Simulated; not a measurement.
The numbers below are computed, except where a source is named.
Pa4+, configuration [Hg] 5f1 6p5 7p1 (not the ground configuration). Level of theory: Dirac Kohn-Sham, PBE, spin-unpolarised, spherical densities, point nucleus; open shells are shared between the two j in proportion to 2j + 1 (a radial shooting solver on a logarithmic mesh with Libxc functionals).

Spin-orbit splittings of the eigenvalues, e(l+1/2) - e(l-1/2), with zeta = 2 splitting/(2l+1) and mean radii in bohr:

| shell | occ. | splitting (eV) | zeta (eV) | <r> j=l-1/2 | <r> j=l+1/2 |
|---|---|---|---|---|---|
| 2p | 6 | 3628 | 2418 | 0.04660 | 0.05670 |
| 3p | 6 | 833.4 | 555.6 | 0.1406 | 0.1588 |
| 3d | 10 | 170.0 | 67.98 | 0.1370 | 0.1424 |
| 4p | 6 | 216.1 | 144.0 | 0.3242 | 0.3605 |
| 4d | 10 | 39.83 | 15.93 | 0.3578 | 0.3688 |
| 4f | 14 | 10.27 | 2.934 | 0.3596 | 0.3650 |
| 5p | 6 | 50.42 | 33.61 | 0.7108 | 0.7892 |
| 5d | 10 | 7.497 | 2.999 | 0.8864 | 0.9138 |
| 5f | 1 | ? | ? | 1.339 | 1.362 |
| 6p | 5 | 9.571 | 6.380 | 1.610 | 1.790 |
| 6d | 0 | 1.085 | 0.4339 | 2.283 | 2.347 |
| 6f | 0 | 0.1188 | 0.03395 | 3.935 | 3.968 |
| 7p | 1 | 2.298 | 1.532 | 3.406 | 3.694 |

Estimate the 5f splitting.

Answer. 0.8961 eV (zeta = 0.2560 eV).

The run behind this took 0.28 s of wall time on one thread (processor not recorded).
